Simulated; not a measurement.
Values are calculated unless marked as measured or tabulated.
Removal energies from the flerovium ion Fl2+, [Rn] 5f14 6d10 7s2, by Delta-SCF beside the eigenvalue of the level emptied. Code: a radial shooting solver on a logarithmic mesh with Libxc functionals. Model: scalar-relativistic Kohn-Sham, r2SCAN, spin-polarised, spherical densities, finite nucleus; meta-GGA in the generalised Kohn-Sham scheme; Fermi nuclear charge, rms radius of each element as measured or else 0.836 A^(1/3) + 0.57 fm. Open shells are filled with parallel spins first.

| removed from | final configuration | Delta-SCF (eV) | -eigenvalue (eV) |
|---|---|---|---|
| 7s | [Rn] 5f14 6d10 7s1 | 35.474 | 30.889 |
| 6d | [Rn] 5f14 6d9 7s2 | 39.583 | 33.343 |
| 6p | [Hg] 5f14 6p5 6d10 7s2 | 102.36 | 95.054 |
| 5f | [Rn] 5f13 6d10 7s2 | 126.24 | 115.69 |

Time and hardware: 5 timed runs behind this took 0.44 to 0.46 s of wall time each (median 0.45 s), on one thread (processor not recorded).
